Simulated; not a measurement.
Coupled-cluster diagnostics for VS₂.

Geometry of the doublet (PBE0-D4/def2-TZVP):

```xyz
3

V    -0.691   -0.240    0.129
S     0.959   -1.365    0.460
S    -0.268    1.605   -0.588
```

Correlated methods freeze 15 core orbitals; core or outer-core shells of V are correlated, in sets that lack core-valence functions. At PBE0-D4/def2-TZVPD a triplet of charge -1 lies 1.14 eV below the restricted singlet at the same geometry. The structure comes from a short search, and lower isomers may exist.

Geometry of the charge 0 quartet (PBE0-D4/def2-TZVP):

Cartesian coordinates in Å:
```
V -0.357 0.046 -0.892
S -0.125 -1.500 0.491
S 0.481 1.453 0.402
```

**Question.** Estimate the CCSD(T) correlation energy, the shares of MP2 and (T), T1 and the reference's ⟨S²⟩ for: charge 0, doublet, own geometry in def2-TZVPP; charge 0, doublet, own geometry in def2-TZVPD; charge 0, quartet, own geometry in def2-TZVPP; charge 1, singlet, vertical in def2-TZVPP; charge -1, singlet, vertical in def2-TZVPD; and the rough time on 4 threads of Intel Xeon Platinum 8259CL on a shared host.

**Answer.** 
```tsv
state	basis	correlation (eV)	MP2 share (%)	(T) share (%)	T1	⟨S²⟩ (pure)	wall time	remarks
charge 0, doublet, own geometry	def2-TZVPP	-23.603	82.3	7.4	0.115	2.45 (0.75)	42 s	flagged by the program, large T1, spin-contaminated
charge 0, doublet, own geometry	def2-TZVPD	-21.632	81.0	7.4	0.121	2.45 (0.75)	35 s	flagged by the program, large T1, spin-contaminated
charge 0, quartet, own geometry	def2-TZVPP	-22.376	84.2	6.5	0.094	4.56 (3.75)	92 s	flagged by the program, large T1, spin-contaminated
charge 1, singlet, vertical	def2-TZVPP	-27.257	96.7	8.9	0.097	0.00 (0.00)	66 s	large T1, restricted SCF unstable
charge -1, singlet, vertical	def2-TZVPD	-22.919	92.3	7.6	0.107	0.00 (0.00)	58 s	large T1, restricted SCF unstable
```
Customary marks for T1 are 0.02 (closed shells), 0.045 (open shells) and about 0.05 (3d metals). T1 exceeds 0.02 in 5 of 5 rows and 0.045 in 5; the higher it lies, the less the single-reference result can be trusted.
